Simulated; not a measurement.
The multiplicity was assumed; other spin states weren't computed.

B3LYP has the VWN-RPA correlation part, as in Gaussian. 

Cartesian coordinates (Å):
```xyz
13

V     -0.0002     0.0001     0.0002
Si     2.3310     0.0043     1.1970
Si     1.2247     2.0667     1.2352
Si    -1.1046     2.0290     1.1604
Si    -2.3126    -0.0474     1.1751
Si    -1.1590    -2.0807     1.2020
Si     1.1767    -2.0492     1.2203
Si     2.3133     0.0460    -1.1753
Si     1.1579     2.0785    -1.2017
Si    -1.1779     2.0506    -1.2200
Si    -2.3318    -0.0037    -1.1973
Si    -1.2236    -2.0651    -1.2350
Si     1.1059    -2.0290    -1.1606
```
Charge 0, spin multiplicity 2.

### Question
Predict the dipole moment, charge on the central atom (Mulliken), highest occupied spin orbital and total energy from B3LYP-D3(BJ)/def2-TZVP // r2SCAN-D4/def2-SVP run with an electronic-structure code.

### Answer

| Property | Result |
|---|---|
| dipole moment | 0.00 D |
| charge on the central atom (Mulliken) | 0.75 e |
| highest occupied spin orbital | -6.16 eV |
| total energy | -4418.3436 Ha |
